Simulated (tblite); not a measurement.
Species: C₃H₈NSi₂ (doublet state).
Cartesian coordinates in Å at the GFN2-xTB level; atoms count from 1:
```
atom  x, y, z in Å
N1    -2.381   -0.172    0.947
C2    -1.953   -0.318   -0.214
C3    -0.626   -0.520   -0.690
Si4    0.721   -1.153    0.596
C5     1.612    0.528    0.344
Si6    0.322    1.161   -0.916
H7    -3.367    0.013    1.096
H8    -0.642   -1.092   -1.618
H9     0.165   -1.383    1.923
H10    1.478   -2.308    0.106
H11    1.676    1.130    1.247
H12    2.622    0.447   -0.047
H13    0.819    1.330   -2.284
H14   -0.446    2.336   -0.510
```

Computed with GFN2-xTB (tblite): harmonic, unscaled wavenumbers at the GFN2-xTB geometry, gas phase. This tight-binding method is rough: wavenumbers can miss measured ones by several per cent, in bad cases by 10 to 20. Modes of hydrogen on silicon can be 10 to 20 % off. One conformer, not necessarily the lowest. Open shells enter through the occupations alone, without spin polarisation, and single modes of such species can be off by tens of per cent.

Harmonic wavenumbers (cm⁻¹): 35.0, 91.3, 132.7, 218.3, 336.5, 388.0, 432.7, 459.2, 484.0, 506.2, 559.9, 593.5, 627.7, 659.9, 672.0, 700.5, 728.7, 742.1, 767.5, 787.3, 934.6, 981.9, 1023.6, 1083.1, 1119.1, 1178.0, 1457.4, 1812.3, 2233.8, 2240.3, 2278.7, 2320.0, 2952.1, 3007.7, 3015.4, 3327.0.

A = 3093, B = 2105, C = 1502 MHz; mass 114.020 u (most abundant isotopes); point group C1, symmetry number 1; spin multiplicity 2.

Problem. Zero-point energy?

Solution. Half the sum of the wavenumbers: 20444 cm⁻¹ = 244.56 kJ/mol.

Problem. What is S at 200 K and 1 bar for an ideal gas of classical rigid rotors and harmonic oscillators?

Solution. Translation 159.63, rotation 111.70, vibration 60.28, spin (R ln 2) 5.76: S = 337.4 J/(mol K).

Problem. And Cp and H(200 K) − H(0)?

Solution. Cp = 104.78 J/(mol K), of which vibrations give 71.52 (their classical limit is 36 R = 299.3); H(200 K) − H(0) = 13.16 kJ/mol without the zero-point energy, 6.51 from vibrations.

Problem. How do the functions run with temperature in this model?

Solution. 
```json
{"T (K)": "50", "S (J/(mol K))": "242.9", "Cp (J/(mol K))": "49.2", "H − H(0) (kJ/mol)": "2.03", "G − H(0) (kJ/mol)": "-10.12", "ln q(vib)": "0.55"}
{"T (K)": "100", "S (J/(mol K))": "281.4", "Cp (J/(mol K))": "63.6", "H − H(0) (kJ/mol)": "4.84", "G − H(0) (kJ/mol)": "-23.29", "ln q(vib)": "1.46"}
{"T (K)": "298.15", "S (J/(mol K))": "387.1", "Cp (J/(mol K))": "145.4", "H − H(0) (kJ/mol)": "25.50", "G − H(0) (kJ/mol)": "-89.90", "ln q(vib)": "5.34"}
{"T (K)": "373.15", "S (J/(mol K))": "422.5", "Cp (J/(mol K))": "170.1", "H − H(0) (kJ/mol)": "37.37", "G − H(0) (kJ/mol)": "-120.27", "ln q(vib)": "6.94"}
{"T (K)": "500", "S (J/(mol K))": "476.8", "Cp (J/(mol K))": "201.1", "H − H(0) (kJ/mol)": "61.03", "G − H(0) (kJ/mol)": "-177.38", "ln q(vib)": "9.68"}
{"T (K)": "750", "S (J/(mol K))": "566.5", "Cp (J/(mol K))": "240.7", "H − H(0) (kJ/mol)": "116.67", "G − H(0) (kJ/mol)": "-308.21", "ln q(vib)": "14.81"}
{"T (K)": "1000", "S (J/(mol K))": "639.5", "Cp (J/(mol K))": "266.1", "H − H(0) (kJ/mol)": "180.24", "G − H(0) (kJ/mol)": "-459.25", "ln q(vib)": "19.47"}
```

q(vib) and H(0) count from the zero-point level.

Problem. Which modes carry the vibrational entropy at 200 K?

Solution. 35.0 cm⁻¹: 19.80; 91.3 cm⁻¹: 11.96; 132.7 cm⁻¹: 9.01; 218.3 cm⁻¹: 5.37; 336.5 cm⁻¹: 2.74; 388.0 cm⁻¹: 2.04 J/(mol K); the other 30 give 9.37 together.

Problem. What must be added to the electronic energy to get the Gibbs energy at 200 K and 1 bar?

Solution. ZPE + [H(200 K) − H(0)] − T·S = 244.56 + 13.16 − 67.48 = 190.24 kJ/mol.

Hindered rotation and anharmonicity are outside this model. Other conformers, if any are populated, would add a mixing term that is left out. The structure is chiral; the term R ln 2 for an equal mix with its mirror image is left out.

Timing: the GFN2-xTB harmonic vibrations run behind this (14 atoms in its input) took 0.48 s (wall time) on one thread of Arm Neoverse V1. The host was shared with other jobs.
